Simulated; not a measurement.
Hs IV, configuration [Rn] 5f12 6d6 7s1 (not the ground configuration). All-electron calculation, Dirac Kohn-Sham, LDA (Slater exchange, Perdew-Wang correlation), spin-unpolarised, spherical densities, finite nucleus; open shells are shared between the two j in proportion to 2j + 1; Fermi nuclear charge, rms radius 5.97 fm (estimated from 0.836 A^(1/3) + 0.57 fm). Program: a radial shooting solver on a logarithmic mesh with Libxc functionals.

Unscreened Slater integrals over Kohn-Sham orbitals (cm^-1). Large and small components are both included.

integral          value
F0(7s1/2,7s1/2)   85614
F0(7s1/2,6d5/2)   94961
G2(7s1/2,6d5/2)   34208
F0(7s1/2,6d3/2)   96394
G2(7s1/2,6d3/2)   30684
F0(7s1/2,6p3/2)  101620
G1(7s1/2,6p3/2)   15252
F0(6d5/2,6d5/2)  112610
F2(6d5/2,6d5/2)   60691
F4(6d5/2,6d5/2)   40951
F0(6d5/2,6d3/2)  115540
F2(6d5/2,6d3/2)   62081
G2(6d5/2,6d3/2)   61798
G4(6d5/2,6d3/2)   41732
F0(6d5/2,6p3/2)  126960
F2(6d5/2,6p3/2)   64072
G1(6d5/2,6p3/2)   74083
G3(6d5/2,6p3/2)   46749
F0(6d3/2,6d3/2)  118800
F2(6d3/2,6d3/2)   63982
F0(6d3/2,6p3/2)  131640
F2(6d3/2,6p3/2)   68186
G1(6d3/2,6p3/2)   82287
G3(6d3/2,6p3/2)   51811
F0(6p3/2,6p3/2)  151280
F2(6p3/2,6p3/2)   83029

Run time: the run behind this needed 0.19 s on one thread of Arm Neoverse V2. The host was shared, so the time is rough.
